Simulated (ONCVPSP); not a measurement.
## Cutoff test, Al (Z = 13), ONCV

* Element: Al
* Generator: ONCVPSP 4.0.1
* Type: optimised norm-conserving Vanderbilt (ONCV)
* Functional: PBE
* Relativity: scalar-relativistic
* Frozen core: [He]
* Valence charge: 11
* Reference configuration: 2s2 2p6 3s2 (charge +1)
* Partial waves: 2s+3s: rc 1.10 bohr, ncon 4, nbas 7, qcut 11.1 1/bohr, 2 projectors; 2p: rc 0.55 bohr, ncon 5, nbas 9, qcut 15.1 1/bohr, 2 projectors, debl 2.9 Ha
* Local potential: polynomial inside 0.45 bohr (lpopt 5, dvloc0 4 Ha)
* Core correction: polynomial model core, fcfact 0.25

For each optimised wave give the share of its norm inside rc, the residual kinetic energy above qcut (Ha) and the cutoffs (Ha) for errors of 10, 1, 0.1 and 0.01 mHa per electron.

```tsv
wave	norm inside rc	residual KE	10 mHa	1 mHa	0.1 mHa	0.01 mHa
2s	0.941	1.9e-07	19.7	25.8	30.9	41.3
3s	0.047	1.3e-06	13.7	19.6	25.5	49.6
2p	0.511	3.4e-02	230.3	764.3	886.3	966.6
p projector 2	0.038	3.7e-03	96.7	139.3	602.5	1075.0
```

The occupied waves need 764 Ha and 886 Ha for 1 and 0.1 mHa.

Time and hardware: the ONCVPSP run behind this took 4.8 s on one thread (processor not recorded).
